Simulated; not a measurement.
Nudged elastic band run: Cl4FHSi

input.yaml

```yaml
crystal:
  periodic: [false, false, false]
  atoms:
    - { symbol: Si, position_ang: [0.316794, 6.3e-05, -0.109724] }
    - { symbol: Cl, position_ang: [0.280568, 2.4e-05, 1.948242] }
    - { symbol: Cl, position_ang: [2.269981, -0.000884, -0.679416] }
    - { symbol: Cl, position_ang: [-0.589462, 1.674137, -0.803609] }
    - { symbol: Cl, position_ang: [-0.591095, -1.672957, -0.80396] }
    - { symbol: F, position_ang: [-2.744684, -0.000838, 1.226472] }
    - { symbol: H, position_ang: [-2.086201, 0.000455, 1.875496] }
basis:
  gaussian: { orbitals: def2-SVP }
hamiltonian:
  xc: pbe0
  dispersion: d4
neb:
  order_check: false
  images: 5
  f_tol: 0.05
  max_iterations: 60
  final_atoms:
    - { symbol: Si, position_ang: [-0.41379384, 0.00021458, -0.66684174] }
    - { symbol: Cl, position_ang: [-0.24159581, -0.0008006, 3.6137994] }
    - { symbol: Cl, position_ang: [1.45862104, -0.00042304, 0.09381748] }
    - { symbol: Cl, position_ang: [-0.7593733, 1.66977865, -1.75555001] }
    - { symbol: Cl, position_ang: [-0.7604246, -1.6690262, -1.75571895] }
    - { symbol: F, position_ang: [-1.45348356, 0.00047601, 0.56973461] }
    - { symbol: H, position_ang: [-0.97404893, -0.0002194, 2.5542602] }
  initial_path:
    images:
      - { positions_ang: [[0.316794, 6.3e-05, -0.109724], [0.280568, 2.4e-05, 1.948242], [2.269981, -0.000884, -0.679416], [-0.589462, 1.674137, -0.803609], [-0.591095, -1.672957, -0.80396], [-2.744684, -0.000838, 1.226472], [-2.086201, 0.000455, 1.875496]] }
      - { positions_ang: [[0.21569833, 9.69e-06, -0.06761308], [0.16144256, -9.679e-05, 2.13048256], [2.19552248, -0.00079814, -0.65930156], [-0.71386972, 1.69554832, -0.77859492], [-0.71529933, -1.69458096, -0.77895422], [-2.42999199, -0.00043216, 0.99994636], [-1.85760133, 0.00035004, 1.80753587]] }
      - { positions_ang: [[0.11460267, -4.363e-05, -0.02550217], [0.04231711, -0.00021758, 2.31272311], [2.12106397, -0.00071228, -0.63918711], [-0.83827744, 1.71695964, -0.75358085], [-0.83950367, -1.71620491, -0.75394845], [-2.11529998, -2.633e-05, 0.77342072], [-1.62900167, 0.00024508, 1.73957574]] }
      - { positions_ang: [[0.013507, -9.694e-05, 0.01660875], [-0.07680833, -0.00033836, 2.49496367], [2.04660545, -0.00062643, -0.61907267], [-0.96268516, 1.73837096, -0.72856677], [-0.963708, -1.73782887, -0.72894267], [-1.80060797, 0.00037951, 0.54689508], [-1.400402, 0.00014013, 1.67161562]] }
      - { positions_ang: [[-0.12892661, 6.9e-06, -0.21120808], [-0.13173749, -0.00049244, 2.86790891], [1.85061065, -0.00055863, -0.38144262], [-0.89491454, 1.71550686, -1.07089452], [-0.89594687, -1.71489464, -1.07120143], [-1.68489983, 0.00041168, 0.55450825], [-1.25828431, 2.028e-05, 1.96583048]] }
      - { positions_ang: [[-0.27136023, 0.00011074, -0.43902491], [-0.18666665, -0.00064652, 3.24085415], [1.65461585, -0.00049083, -0.14381257], [-0.82714392, 1.69264275, -1.41322227], [-0.82818573, -1.69196042, -1.41346019], [-1.5691917, 0.00044384, 0.56212143], [-1.11616662, -9.956e-05, 2.26004534]] }
      - { positions_ang: [[-0.41379384, 0.00021458, -0.66684174], [-0.24159581, -0.0008006, 3.6137994], [1.45862104, -0.00042304, 0.09381748], [-0.7593733, 1.66977865, -1.75555001], [-0.7604246, -1.6690262, -1.75571895], [-1.45348356, 0.00047601, 0.56973461], [-0.97404893, -0.0002194, 2.5542602]] }
```

Launched with:

```bash
$ dft run input.yaml --threads 4 --pin off --max-ram 5120MiB --backend cpu --events-out ev --progress --plain --runs-dir out
```

Output, in part (warnings, iteration lines, the closing report on the highest movable image, with atoms numbered from 0):

```
NEB end point (image 0): max|allowed force component| = 4.236e-3 eV/Å (the criterion of neb.relax_end_points is 1.000e-2)
NEB end point (image 6): max|allowed force component| = 1.549e-2 eV/Å (the criterion of neb.relax_end_points is 1.000e-2)
NEB iter   1: max|band force component| = 4.525e0 eV/Å  barrier→ = 3.0996 eV  barrier← = 3.5007 eV  Δτ_max = 0.2000 Å  (171 SCF iters)
NEB iter   2: max|band force component| = 2.072e0 eV/Å  barrier→ = 1.7668 eV  barrier← = 2.1679 eV  Δτ_max = 0.2000 Å  (140 SCF iters)
NEB iter   3: max|band force component| = 9.509e-1 eV/Å  barrier→ = 1.2749 eV  barrier← = 1.6761 eV  Δτ_max = 0.1179 Å  (135 SCF iters)
NEB iter   4: max|band force component| = 7.290e-1 eV/Å  barrier→ = 1.1588 eV  barrier← = 1.5599 eV  Δτ_max = 0.0316 Å  (126 SCF iters)
NEB iter   5: max|band force component| = 6.847e-1 eV/Å  barrier→ = 1.1168 eV  barrier← = 1.5179 eV  Δτ_max = 0.1358 Å  (126 SCF iters)
NEB iter   6: max|band force component| = 9.108e-1 eV/Å  barrier→ = 1.0859 eV  barrier← = 1.4870 eV  Δτ_max = 0.0671 Å  (133 SCF iters)
NEB iter   7: max|band force component| = 5.308e-1 eV/Å  barrier→ = 1.0173 eV  barrier← = 1.4185 eV  CI = image 3  Δτ_max = 0.1189 Å  (127 SCF iters)
NEB iter   8: max|band force component| = 3.769e-1 eV/Å  barrier→ = 1.1575 eV  barrier← = 1.5586 eV  CI = image 3  Δτ_max = 0.0582 Å  (138 SCF iters)
NEB iter   9: max|band force component| = 1.872e-1 eV/Å  barrier→ = 1.1627 eV  barrier← = 1.5639 eV  CI = image 3  Δτ_max = 0.0303 Å  (132 SCF iters)
NEB iter  10: max|band force component| = 1.576e-1 eV/Å  barrier→ = 1.1645 eV  barrier← = 1.5657 eV  CI = image 3  Δτ_max = 0.0106 Å  (121 SCF iters)
NEB iter  11: max|band force component| = 5.554e-2 eV/Å  barrier→ = 1.1635 eV  barrier← = 1.5647 eV  CI = image 3  Δτ_max = 0.0022 Å  (118 SCF iters)
NEB iter  12: max|band force component| = 1.104e-2 eV/Å  barrier→ = 1.1634 eV  barrier← = 1.5646 eV  CI = image 3  Δτ_max = 0.0000 Å  (224 SCF iters)
Total energy: -60663.35585839 eV, -2229.3372086965 hartree
Atom 0 at    -0.282860     0.000011    -0.067266 Å, force    -0.007794    -0.000002    -0.002726 eV/Å
Atom 1 at     0.086990    -0.000441     2.335393 Å, force     0.002148    -0.000002     0.001112 eV/Å
Atom 2 at     1.774429    -0.000549    -0.300406 Å, force     0.000360     0.000002    -0.004943 eV/Å
Atom 3 at    -0.767642     1.759464    -0.993635 Å, force     0.004676    -0.009282     0.002791 eV/Å
Atom 4 at    -0.768676    -1.759008    -0.993908 Å, force     0.004682     0.009280     0.002790 eV/Å
Atom 5 at    -1.880818     0.000440     0.793404 Å, force     0.004702    -0.000007     0.005509 eV/Å
Atom 6 at    -1.305523     0.000082     1.879919 Å, force    -0.008774     0.000010    -0.004534 eV/Å
Dipole moment:    -0.165936     0.000012     0.294294 e Å
```

The run converged. A vibrational analysis at the climbing image gives one clearly imaginary mode, 577i cm⁻¹: a first-order saddle point. The orbitals stay closed-shell, which can raise the energy where a bond breaks towards radicals; this wasn't checked here.

Final band (atoms are numbered from 1 in the order of the input):

| image | path coordinate (Å) | energy (kcal/mol) | Si1–Cl2 (Å) | F6–H7 (Å) | Si1–F6 (Å) |
| --- | --- | --- | --- | --- | --- |
| 0 | 0.00 | 0.0 | 2.06 | 0.92 | 3.34 |
| 1 | 0.57 | 2.8 | 2.08 | 0.93 | 2.76 |
| 2 | 1.13 | 13.5 | 2.17 | 0.96 | 2.21 |
| 3 | 1.70 | 26.8 | 2.43 | 1.23 | 1.81 |
| 4 | 2.41 | 10.7 | 3.05 | 1.62 | 1.65 |
| 5 | 3.12 | -5.1 | 3.65 | 1.80 | 1.62 |
| 6 | 3.82 | -9.3 | 4.28 | 2.04 | 1.62 |

Run time: 94 s on 4 threads of Arm Neoverse V2, with other jobs on the host, peak memory 0.29 GiB.
